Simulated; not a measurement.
Reactions of `[OH][Al]([F])[TeH]`.

Computed with an electronic-structure code on PBE0-D4/def2-TZVP structures; ΔE is electronic, products minus reactants. CBS: MP2 limit from def2 TZ/QZ plus the TZ coupled-cluster correction, frozen cores. This one scheme is used for every species. Functionals use def2-TZVPP. def2 core potentials past Kr. For Se, Te outer-core shells are correlated without core-valence functions, which leaves a few kJ/mol of doubt a bond. Scalar relativity is left out up to krypton. Each species was taken in one conformer, which may not be the lowest.

```tsv
reaction	CCSD(T)/CBS(def2) (kJ/mol)
`[OH][Al]([F])[TeH]` + H₂S → `[OH][Al]([F])[SH]` + H₂Te	6
`[OH][Al]([F])[TeH]` + `O[SiH3]` → `[OH][Al]([F])[O][SiH3]` + H₂Te	-40
`[OH][Al]([F])[TeH]` + `OB(O)Cl` → `[OH][Al]([F])[Cl]` + `OB(O)[TeH]`	7
`[OH][Al]([F])[TeH]` + `O=CO[SiH3]` → `[OH][Al]([F])[O][SiH3]` + `O=C[TeH]`	-9
`[OH][Al]([F])[TeH]` + `N[SiH2][SiH3]` → `[OH][Al]([F])[SiH3]` + `N[SiH2][TeH]`	30
`[OH][Al]([F])[TeH]` + `ClC=[Se]` → `[Se]=C[TeH]` + `[OH][Al]([F])[Cl]`	-83
`[OH][Al]([F])[TeH]` + H₂Se → `[OH][Al]([F])[SeH]` + H₂Te	?
`[OH][Al]([F])[TeH]` + `BOCN` → `B[O][Al]([OH])[F]` + `NC[TeH]`	?
`[OH][Al]([F])[TeH]` + `[NH2][AlH][SiH2]O` → `[NH2][Al]([F])[TeH]` + `[OH][AlH][SiH2]O`	?
```

Problem. Fill in the missing values. (Best estimate.)

Solution. The program gave: `[OH][Al]([F])[TeH]` + H₂Se → `[OH][Al]([F])[SeH]` + H₂Te: -1.6 kJ/mol; `[OH][Al]([F])[TeH]` + `BOCN` → `B[O][Al]([OH])[F]` + `NC[TeH]`: -27.7 kJ/mol; `[OH][Al]([F])[TeH]` + `[NH2][AlH][SiH2]O` → `[NH2][Al]([F])[TeH]` + `[OH][AlH][SiH2]O`: +3.8 kJ/mol.

Largest T1 diagnostic: 0.016, for `O=C[TeH]`.

Wall-clock times of runs on species here (3 to 10 atoms): PBE0-D4/def2-TZVPP single point (24 runs), 0.25 to 10 s each; PBE0-D4/def2-TZVP vibrational analysis (23 runs), 1.5 s to 4 min each. They ran on 2 to 4 threads of various AMD EPYC and Arm Neoverse processors (where recorded). Some hosts were shared with other jobs. The program was a development build.
